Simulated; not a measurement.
# Which method gave which barrier?

Saddle point of C2H7BClN, singlet (C₂H₇BClN ([CH3][NH][B]([CH3])[Cl]) → C₂H₆BN ([CH3][B][N][CH3]) + HCl; bonds formed: Cl2–H5; bonds broken: B1–Cl2, N3–H5), PBE0-D4/def2-TZVP structure:

```csv
atom,x (Å),y (Å),z (Å)
B1,-0.3653,0.0746,-0.4359
Cl2,1.8886,-0.4775,-1.8673
N3,0.4997,-0.1041,0.5039
C4,0.7531,-0.1310,1.9120
H5,1.3811,-0.3266,-0.3503
C6,-1.4581,0.3037,-1.4631
H7,1.5185,0.6042,2.1693
H8,-0.1502,0.0918,2.4819
H9,1.1187,-1.1164,2.2082
H10,-2.4055,0.5314,-0.9645
H11,-1.5883,-0.5878,-2.0792
H12,-1.1925,1.1377,-2.1152
```

Program: an electronic-structure code. Basis: def2-TZVPP, with def2-QZVPP for the basis limit. Cores are frozen in the correlated methods. Extrapolation: Hartree–Fock as exp(−7.88 √X), correlation as X^−2.97. Four methods, as single points on the PBE0-D4 structures, gave these electronic barriers from the start structure: 56.62, 58.17, 62.58, 66.22 kcal/mol.

Q: The methods were, in alphabetical order, BHLYP-D4, HF, r2SCAN-D4, SPW92. Which gave which? (A judgement: the text doesn't fix the answer.)

A: The calculation gives: SPW92 56.62; r2SCAN-D4 58.17; BHLYP-D4 62.58; HF 66.22 kcal/mol. For comparison, CCSD(T) at an estimated basis limit (MP2 extrapolated from triple and quadruple zeta, plus CCSD(T) − MP2 in triple zeta) gives 62.00 kcal/mol.

The T1 diagnostic stays at or below 0.014. The end structure is not quite a true minimum (one mode of 33i cm⁻¹).

Labels in which every atom is bracketed show which atoms are joined, not bond orders.

For scale, one of the runs: CCSD(T)/def2-TZVPP, 264 basis functions, launched by `dft run in.yaml --threads 8 --pin off --events-out ev --progress --plain --max-ram 19148MiB`. Time: 2 min of wall clock on 8 CPU threads of an AMD EPYC 7R43; the host was shared. Peak host memory: 6.6 GiB.
